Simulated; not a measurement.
Reactions of C₇H₁₄O (`CCC(C)(C)C(C)=O`).

Isolated molecules relaxed with PBE0-D4/def2-TZVP; ΔE leaves out vibrations. CCSD(T)/CBS is the MP2 limit (def2-TZVPP, def2-QZVPP) plus CCSD(T) − MP2 in def2-TZVPP, frozen cores. This one scheme is used for every species. Triplets are unrestricted, without spin–orbit coupling. For Ge outer-core shells are correlated without core-valence functions, which leaves a few kJ/mol of doubt a bond. Scalar relativity is left out up to krypton. One conformer a species, not always the lowest.

(1) Order these by ΔE at CCSD(T)/CBS, lowest first. (An estimate is asked.)
A. `CCC(C)(C)C(C)=O` + H₂O → `CCC(C)(C)O` + `CC=O`
B. `CCC(C)(C)C(C)=O` → `CCCC(=O)CCC`
C. `CCC(C)(C)C(C)=O` + `BB` → `BBC(C)=O` + `CCC(C)C`
D. `CCC(C)(C)C(C)=O` + CH₃OH → `COC(C)=O` + `CCC(C)C`
E. `CCC(C)(C)C(C)=O` + `CN[SiH3]` → `CCN(C)[SiH3]` + `CC(=O)C(C)C`
F. `CCC(C)(C)C(C)=O` + `N=[C](O)[GeH3]` → `CO[C](=N)[GeH3]` + `CCC(C)C(C)=O`
G. `CCC(C)(C)C(C)=O` → `CCC(C)C(C)=O` + `[CH2]` (triplet)
H. `CCC(C)(C)C(C)=O` + `CCSS` → `CCSSCC` + `CC(=O)C(C)C`

Largest T1 diagnostic: 0.019, for `BBC(C)=O`.

Answers

(1) D (-52.4 kJ/mol), C (-11.8 kJ/mol), H (-1.3 kJ/mol), B (+7.3 kJ/mol), E (+29.8 kJ/mol), F (+45.8 kJ/mol), A (+57.2 kJ/mol), G (+438.5 kJ/mol).

Wall-clock times of runs on species here: PBE0-D4/def2-TZVP vibrational analysis (12 runs), 0.8 s to 5 min each. They ran on 2 to 4 threads of various AMD EPYC and Arm Neoverse processors (where recorded), plus one NVIDIA H100 GPU for one of the runs. Some shared hosts and GPUs; development build.
